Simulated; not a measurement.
`C[SiH2][Al]([AlH2])[AlH2]` + NH₃ → `[NH2][AlH2]` + `C[SiH2][AlH][AlH2]`  (cleavage of the Al–Al bond)

Gas-phase electronic energies from the program, PBE0-D4/def2-TZVP geometries. CCSD(T)/CBS is the MP2 limit (def2-TZVPP, def2-QZVPP) plus CCSD(T) − MP2 in def2-TZVPP, frozen cores. This one scheme is used for every species. DFT in def2-TZVPP. B3LYP here is the variant with VWN-RPA as its local correlation; programs differ in this. Each species was taken in one conformer, which may not be the lowest.

Problem. Is it downhill or uphill in electronic energy at CCSD(T)/CBS, and by how much? (Estimate.)

Solution. Computed: Downhill: ΔE = -79.8 kJ/mol.

Problem. What do these levels give: r2SCAN-D4, PBE0-D4, r2SCANh-D4, ωB97X-V, B2PLYP, PBE, B3LYP, r2SCAN0, LC-ωPBE, CCSD(T)/def2-SVP, CCSD(T)/def2-TZVPP, MP2/def2-QZVPP? (An estimate is asked.)

Solution. The calculation gave: r2SCAN-D4 -76.6, PBE0-D4 -64.6, r2SCANh-D4 -76.8, ωB97X-V -84.3, B2PLYP -88.1, PBE -62.4, B3LYP -86.1, r2SCAN0 -78.1, LC-ωPBE -82.0, CCSD(T)/def2-SVP -84.3, CCSD(T)/def2-TZVPP -78.6, MP2/def2-QZVPP -89.7 kJ/mol.

Largest T1 diagnostic among the species: 0.013.

From PBE to PBE0 (25 % exact exchange), in def2-TZVPP and without D4, ΔE moves by −3.8 kJ/mol. Leaving LDA and LC-ωPBE aside and taking each functional with its dispersion term where it has one, the values, not all of them listed here, spread over 32.5 kJ/mol, from CAM-B3LYP-D4 to PBE-D4. LDA lies −6.5 kJ/mol from PBE without D4.

Wall-clock times of runs on species here (4 to 14 atoms): CCSD(T)/def2-SVP single point (4 runs), 0.51 to 7 s each; PBE0-D4/def2-TZVP vibrational analysis (4 runs), 7.5 s to 6.2 min each. They ran on 2 to 4 threads of various AMD EPYC, Arm Neoverse and Intel Xeon processors (where recorded). Some hosts were shared with other jobs. The program was a development build.
